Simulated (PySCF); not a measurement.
Isomers of C7H13FO2, from PBE0-D3(BJ)/def2-SVP geometry optimisation, gas phase (PySCF 2.14.0). One conformer each, no zero-point energy, no frequencies.

**Question.** Which isomer lies lowest at this level?
A. `[CH3:1][O:2][CH:3]([O:4][CH3:5])/[C:6]([CH3:7])=[C:8](\[CH3:9])[F:10]` with C1–O2–C3–O4 170°, O2–C3–O4–C5 -65°, O2–C3–C6–C7 128°: A = 1668, B = 897.2, C = 868.6 MHz, dipole 2.10 D
B. `[CH3:1][O:2][C@@H:3]1[CH2:4][CH2:5][C@@H:6]([CH2:7][F:8])[CH2:9][O:10]1` with C1–O2–C3–C4 -172°, C5–C6–C7–F8 -55°, O2–C3–C4–C5 -71°, C3–C4–C5–C6 -50°, C4–C5–C6–C7 -71°, C5–C6–C9–O10 -56°: A = 3093, B = 791.2, C = 725.0 MHz, dipole 1.71 D
C. `[CH3:1][O:2][CH2:3][C@@:4]([F:5])([O:6][CH3:7])[CH:8]1[CH2:9][CH2:10]1` with C1–O2–C3–C4 -78°, O2–C3–C4–F5 60°, C3–C4–O6–C7 177°, C3–C4–C8–C9 -52°: A = 1703, B = 1162, C = 858.1 MHz, dipole 1.19 D

**Answer.** B. That is `CO[C@@H]1CC[C@@H](CF)CO1`, 22.4 kcal/mol below the next.

| SMILES | mapped SMILES | E (Eh) | relative (kcal/mol) | relative (kJ/mol) | dipole (D) |
| --- | --- | --- | --- | --- | --- |
| CO[C@@H]1CC[C@@H](CF)CO1 | [CH3:1][O:2][C@@H:3]1[CH2:4][CH2:5][C@@H:6]([CH2:7][F:8])[CH2:9][O:10]1 | -523.89942 | 0.0 | 0.0 | 1.71 |
| COC(OC)/C(C)=C(\C)F | [CH3:1][O:2][CH:3]([O:4][CH3:5])/[C:6]([CH3:7])=[C:8](\[CH3:9])[F:10] | -523.86380 | 22.4 | 93.5 | 2.10 |
| COC[C@@](F)(OC)C1CC1 | [CH3:1][O:2][CH2:3][C@@:4]([F:5])([O:6][CH3:7])[CH:8]1[CH2:9][CH2:10]1 | -523.85442 | 28.2 | 118.2 | 1.19 |

As drawn, the highest has a three-membered ring, which the lowest lacks.

Time and hardware: 3 timed runs behind this (PBE0-D3(BJ)/def2-SVP geometry optimisation; inputs of 23 atoms) took 3.1 to 4.8 min of wall time each, on one thread of Arm Neoverse N1 or Arm Neoverse V2. The hosts were shared with other jobs.
